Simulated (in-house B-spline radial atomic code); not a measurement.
Inner levels of bohrium as electrons are removed. A shift is the extra binding of the orbital against the neutral atom ([Rn] 5f14 6d3/2(4) 6d5/2(1) 7s2). The density at the nucleus is averaged over the nuclear charge. Computed with an all-electron radial atomic-structure program (B-spline basis): Dirac-Hartree-Fock, jj configuration that fills j = l - 1/2 first, finite nuclei.

For ions that NIST doesn't list, the configuration is carried over from the isoelectronic series.

A number in brackets counts the electrons of a j subshell.

| ion | configuration | shift of 4f7/2 (eV) | shift of 3s1/2 (eV) | shift of 3p1/2 (eV) | radius of 4f7/2 (bohr) | radius of 3s1/2 (bohr) | radius of 3p1/2 (bohr) | Σ<r²> (bohr²) | change of density at nucleus (bohr⁻³) |
| --- | --- | --- | --- | --- | --- | --- | --- | --- | --- |
| Bh | [Rn] 5f14 6d3/2(4) 6d5/2(1) 7s2 | 0 | 0 | 0 | 0.27417 | 0.11565 | 0.10753 | 84.485 | - |
| Bh+ | [Rn] 5f14 6d3/2(4) 7s2 | 9.5332 | 9.5522 | 9.5493 | 0.27417 | 0.11565 | 0.10753 | 71.946 | 305.1 |
| Bh2+ | [Rn] 5f14 6d3/2(4) 7s1 | 18.611 | 18.611 | 18.625 | 0.27416 | 0.11565 | 0.10753 | 60.829 | -421.6 |
| Bh3+ | [Rn] 5f14 6d3/2(4) | 28.562 | 28.54 | 28.576 | 0.27416 | 0.11565 | 0.10753 | 51.689 | -1352.4 |
| Bh4+ | [Rn] 5f14 6d3/2(3) | 42.078 | 42.094 | 42.133 | 0.27416 | 0.11565 | 0.10752 | 46.423 | -1208.8 |
| Bh5+ | [Rn] 5f14 6d3/2(2) | 56.586 | 56.659 | 56.703 | 0.27415 | 0.11565 | 0.10752 | 41.952 | -1030.6 |
| Bh6+ | [Rn] 5f14 6d3/2(1) | 71.976 | 72.125 | 72.174 | 0.27414 | 0.11565 | 0.10752 | 38.042 | -819.4 |
| Bh7+ | [Rn] 5f14 | 88.167 | 88.417 | 88.472 | 0.27413 | 0.11565 | 0.10752 | 34.551 | -576.6 |
| Bh8+ | [Rn] 5f5/2(6) 5f7/2(7) | 113.95 | 114.72 | 114.81 | 0.27433 | 0.11565 | 0.10752 | 32.782 | 88.7 |
| Bh9+ | [Rn] 5f5/2(6) 5f7/2(6) | 140.85 | 142.22 | 142.36 | 0.27428 | 0.11565 | 0.10752 | 31.16 | 798 |
| Bh10+ | [Rn] 5f5/2(6) 5f7/2(5) | 168.8 | 170.88 | 171.07 | 0.27422 | 0.11565 | 0.10753 | 29.661 | 1548.8 |
| Bh11+ | [Rn] 5f5/2(6) 5f7/2(4) | 197.76 | 200.65 | 200.9 | 0.27415 | 0.11565 | 0.10753 | 28.269 | 2340.7 |
| Bh12+ | [Rn] 5f5/2(6) 5f7/2(3) | 227.69 | 231.51 | 231.83 | 0.27406 | 0.11565 | 0.10753 | 26.969 | 3172.5 |
| Bh13+ | [Rn] 5f5/2(6) 5f7/2(2) | 258.57 | 263.43 | 263.81 | 0.27396 | 0.11565 | 0.10753 | 25.749 | 4043.3 |
| Bh14+ | [Rn] 5f5/2(6) 5f7/2(1) | 290.37 | 296.37 | 296.83 | 0.27383 | 0.11565 | 0.10753 | 24.6 | 4952.8 |
| Bh15+ | [Rn] 5f5/2(6) | 323.06 | 330.33 | 330.88 | 0.2737 | 0.11565 | 0.10753 | 23.515 | 5900.5 |
| Bh16+ | [Rn] 5f5/2(5) | 357.54 | 365.85 | 366.22 | 0.27349 | 0.11564 | 0.10753 | 22.5 | 6927.4 |
| Bh17+ | [Rn] 5f5/2(4) | 392.89 | 402.34 | 402.53 | 0.27328 | 0.11564 | 0.10752 | 21.537 | 7992.4 |
| Bh18+ | [Xe] 4f14 5d10 5f5/2(6) 5f7/2(2) 6s2 6p1/2(1) | 382.15 | 389.19 | 389.82 | 0.27363 | 0.11564 | 0.10752 | 17.846 | 5668.9 |
| Bh19+ | [Xe] 4f14 5d10 5f5/2(6) 5f7/2(2) 6s2 | 410.15 | 417.81 | 418.26 | 0.27354 | 0.11564 | 0.10752 | 16.636 | 4613.3 |
| Bh20+ | [Xe] 4f14 5d10 5f5/2(6) 5f7/2(1) 6s2 | 445.55 | 454.7 | 455.24 | 0.27337 | 0.11563 | 0.10752 | 15.833 | 5556.3 |
| Bh21+ | [Xe] 4f14 5d10 5f5/2(6) 6s2 | 481.76 | 492.54 | 493.18 | 0.27319 | 0.11563 | 0.10752 | 15.067 | 6536.5 |

Timing: 22 timed runs behind this took 1 to 2.4 s of wall time each (median 1.6 s), on one thread (processor not recorded).
